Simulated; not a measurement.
The same substitution along the group F, Cl, Br, I.

Isolated molecules relaxed with PBE0-D4/def2-TZVP; ΔE leaves out vibrations. CCSD(T)/CBS adds triple-zeta CCSD(T) − MP2 to the extrapolated MP2 energy (def2 sets, frozen cores). This one scheme is used for every species. DFT in def2-TZVPP. def2 core potentials past Kr. For Br, I outer-core shells are correlated without core-valence functions, which leaves a few kJ/mol of doubt a bond. Scalar relativity is left out up to krypton. One conformer a species, not always the lowest.

```json
{"reaction": "`CC(C)(C)F` + `OB(O)O` → `COB(O)O` + `CC(C)F`", "PBE0-D4 (eV)": "0.73", "MP2/CBS(def2) (eV)": "0.84", "ωB97X-V (eV)": "0.70"}
{"reaction": "`CC(C)(C)Cl` + `OB(O)O` → `COB(O)O` + `CC(C)Cl`", "PBE0-D4 (eV)": "0.67", "MP2/CBS(def2) (eV)": "0.80", "ωB97X-V (eV)": "0.64"}
{"reaction": "`CC(C)(C)Br` + `OB(O)O` → `COB(O)O` + `CC(C)Br`", "PBE0-D4 (eV)": "0.66", "MP2/CBS(def2) (eV)": "0.81", "ωB97X-V (eV)": "0.62"}
{"reaction": "`CC(C)(C)I` + `OB(O)O` → `COB(O)O` + `CC(C)I`", "PBE0-D4 (eV)": "0.64", "MP2/CBS(def2) (eV)": "0.80", "ωB97X-V (eV)": "0.60"}
```

Q: Give the CCSD(T)/CBS values in the same order. (Estimate.)

A: the program gave: 0.77, 0.72, 0.72, 0.70 eV.

Largest T1 diagnostic: 0.012, for `COB(O)O`.

Wall times of runs on species here: PBE0-D4/def2-TZVP vibrational analysis (9 runs), 72 s to 3.6 min each. They ran on 2 to 4 threads of various AMD EPYC, Arm Neoverse and Intel Xeon processors (where recorded), plus one NVIDIA H100 GPU for 2 of the runs. Some shared hosts and GPUs; development build.
